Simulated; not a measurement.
Ionisation of the rutherfordium ion Rf+, [Rn] 5f14 6d1 7s2, to [Rn] 5f14 7s2 as the strength of local exchange is varied. Calculated with a radial shooting solver on a logarithmic mesh with Libxc functionals: scalar-relativistic Kohn-Sham, Slater X-alpha exchange (alpha = 2/3 is LDA exchange), no correlation, spin-polarised, spherical densities, point nucleus; open shells are filled with parallel spins first (spin-orbit coupling, left out, can overturn this in heavy ions).

alpha,E(Rf+) (hartree),exchange (hartree),IE (eV),-e of the level emptied (eV),<r> of it (bohr)
0.557,-38401.1734,-469.6798,11.668,7.658 (6d),2.581
0.574,-38415.6671,-484.2077,11.859,7.829 (6d),2.564
0.667,-38495.0582,-563.8851,12.927,8.797 (6d),2.474
0.704,-38526.6921,-595.6793,13.365,9.197 (6d),2.441
0.87,-38668.9534,-738.9857,15.417,11.094 (6d),2.309
0.98,-38763.5259,-834.5434,16.853,12.440 (6d),2.234
1.008,-38787.6375,-858.9429,17.228,12.794 (6d),2.216

NIST Atomic Spectra Database: 14.35 +/- 0.04 eV (theoretical). The Delta-SCF value meets it near alpha = 0.78. Open shells are spherical and high-spin; term and fine-structure splittings are not resolved. Spin-orbit splitting is averaged out at the scalar-relativistic level.

Time and hardware: 14 timed runs behind this took 0.49 to 0.53 s of wall time each (median 0.51 s), on one thread (processor not recorded).
